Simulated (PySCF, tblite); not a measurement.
Isomers of C6H13P, one GFN2-xTB conformer each. Single-point energies are computed at PBE0/pcSseg-1 (PySCF, gas phase, no added dispersion term), electronic only.

Question: Rank them by PBE0/pcSseg-1 energy, lowest first (kJ/mol).
A. `[CH3:1][PH:2][CH:3]1[CH2:4][CH2:5][CH2:6][CH2:7]1` with C1–P2–C3–C4 -165°, P2–C3–C4–C5 -158°, C3–C4–C5–C6 42°, C4–C5–C6–C7 -31°, C5–C6–C7–C3 8°
B. `[CH3:1][CH:2]=[P:3]1([CH2:4][CH3:5])[CH2:6][CH2:7]1` with C2–P3–C4–C5 -64°
C. `[CH2:1]=[P@@:2]1([CH3:3])[CH2:4][CH2:5][C@H:6]1[CH3:7]` with C1–P2–C4–C5 94°, P2–C4–C5–C6 18°, C4–C5–C6–C7 -138°, C1–P2–C6–C5 -93°
D. `[CH2:1]=[CH:2][P:3]([CH3:4])([CH3:5])=[CH:6][CH3:7]` with C1–C2–P3–C4 142°
E. `P(/[H])=C(\C(C)(C)C)C`
F. `[CH3:1]/[CH:2]=[P:3]/[C@H:4]([CH3:5])[CH2:6][CH3:7]` with C2–P3–C4–C5 64°, P3–C4–C6–C7 -61°
G. `[CH2:1]=[CH:2][CH2:3][P:4]([CH3:5])[CH2:6][CH3:7]` with C1–C2–C3–P4 112°, C2–C3–P4–C5 -72°, C3–P4–C6–C7 -80°
H. `[CH2:1]=[CH:2][PH:3][C:4]([CH3:5])([CH3:6])[CH3:7]` with C1–C2–P3–C4 116°
I. `[CH2:1]=[C:2]([CH3:3])[P:4](=[CH2:5])([CH3:6])[CH3:7]` with C1–C2–P4–C5 -97°
J. `[CH2:1]=[P:2][C:3]([CH3:4])([CH3:5])[CH2:6][CH3:7]` with C1–P2–C3–C4 -112°, P2–C3–C6–C7 -66°

Answer: A (0.0), G (59.5), E (73.8), F (74.0), H (79.8), J (85.5), C (196.4), I (197.0), D (225.0), B (276.6).

As drawn, the highest has a three-membered ring, which the lowest lacks. Neighbours about 10 kJ/mol apart or less ([H]/P=C(\C)C(C)(C)C and C/C=P/[C@H](C)CC; C/C=P/[C@H](C)CC and C=CPC(C)(C)C; C=CPC(C)(C)C and C=PC(C)(C)CC; C=[P@@]1(C)CC[C@H]1C and C=C(C)P(=C)(C)C) can change places with a better method, another conformer or zero-point energy. GFN2-xTB itself gives, in the same order: 0.0, 115.8, 80.6, 109.2, 114.5, 120.4, 214.0, 247.6, 276.6, 302.5. Both levels put the same isomer lowest; measured from each level's own lowest isomer, the values differ by up to 56.3 kJ/mol (C=CCP(C)CC: 115.8 against 59.5).

Which frontier levels, dipoles and rotational constants go with these structures?

| SMILES | HOMO (eV, PBE0/pcSseg-1) | LUMO (eV) | dipole (D) | A, B, C (MHz) |
| --- | --- | --- | --- | --- |
| CPC1CCCC1 | -6.77 | 0.85 | 1.33 | 4641, 1271, 1109 |
| C=CCP(C)CC | -6.54 | 0.27 | 1.18 | 3718, 1217, 1027 |
| [H]/P=C(\C)C(C)(C)C | -6.86 | -1.25 | 1.92 | 2754, 1739, 1401 |
| C/C=P/[C@H](C)CC | -6.87 | -1.26 | 1.40 | 2813, 1378, 1146 |
| C=CPC(C)(C)C | -6.55 | -0.18 | 1.31 | 3384, 1408, 1334 |
| C=PC(C)(C)CC | -7.18 | -1.35 | 1.35 | 2494, 1778, 1505 |
| C=[P@@]1(C)CC[C@H]1C | -5.27 | 0.84 | 3.10 | 2625, 1907, 1730 |
| C=C(C)P(=C)(C)C | -5.10 | -0.30 | 3.13 | 2660, 1779, 1497 |
| C=CP(C)(C)=CC | -4.69 | -0.58 | 2.72 | 2683, 1524, 1392 |
| CC=P1(CC)CC1 | -5.00 | 0.43 | 2.90 | 2539, 1732, 1239 |

What happens when harmonic zero-point energies from GFN2-xTB frequencies are added?

| SMILES | ZPE (kJ/mol) | electronic (kJ/mol) | with ZPE (kJ/mol) |
| --- | --- | --- | --- |
| CPC1CCCC1 | 459.3 | 0.0 | 0.0 |
| C=CCP(C)CC | 449.8 | 59.5 | 49.9 |
| [H]/P=C(\C)C(C)(C)C | 454.0 | 73.8 | 68.5 |
| C/C=P/[C@H](C)CC | 457.7 | 74.0 | 72.4 |
| C=CPC(C)(C)C | 448.3 | 79.8 | 68.8 |
| C=PC(C)(C)CC | 456.5 | 85.5 | 82.7 |
| C=[P@@]1(C)CC[C@H]1C | 446.4 | 196.4 | 183.5 |
| C=C(C)P(=C)(C)C | 437.4 | 197.0 | 175.1 |
| C=CP(C)(C)=CC | 438.4 | 225.0 | 204.0 |
| CC=P1(CC)CC1 | 447.2 | 276.6 | 264.4 |

The zero-point energies span 21.9 kJ/mol. The lowest isomer stays, but the order above it changes.

Wall time of the runs with 20 atoms in the input, where recorded: PBE0/pcSseg-1 NMR shielding in PySCF (10 runs), 21 to 91 s each. They ran on one thread of various Arm Neoverse and Intel Xeon processors (where recorded). The times give a sense of scale. Some hosts were shared with other jobs, which can slow a run.
